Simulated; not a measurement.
Fractional charge and spin in the 6p shell of curium: the spin-up occupation runs from 2 to 3 and the spin-down occupation from 2 to 3; the fullest corner is Cm2+, [Hg] 5f(up 4, down 4) 6p(up 3, down 3). All-electron calculation, scalar-relativistic Kohn-Sham, PBEsol, spin-polarised, spherical densities, point nucleus. Program: a radial shooting solver on a logarithmic mesh with Libxc functionals. Energy (eV) above the fullest corner. The planes named below are the two flat planes that join the four corners, with an edge along up + down = one added electron.

| down \ up | 2 | 2.5 | 3 |
|---|---|---|---|
| 2 | 98.140 | 68.966 | 42.819 |
| 2.5 | 68.966 | 43.001 | 19.982 |
| 3 | 42.819 | 19.982 | 0.000 |

Corners above the fullest one (they belong to Cm3+ and the next ion): (up 3, down 2) 42.819 eV, (up 2, down 3) 42.819 eV, (up 2, down 2) 98.140 eV. With half an added electron in each spin the energy lies 0.181 eV from the planes, and with half an added electron in spin up alone -1.513 eV. The planes are only a guide here: the flat-plane condition holds for ground states with one frontier orbital, while this shell lies below other occupied shells, so the corners above the fullest one are inner-hole states and not the ground states of those ions.

Cost: 6 timed runs behind this took 0.32 to 3.9 s of wall time each (median 0.32 s), on one thread (processor not recorded).
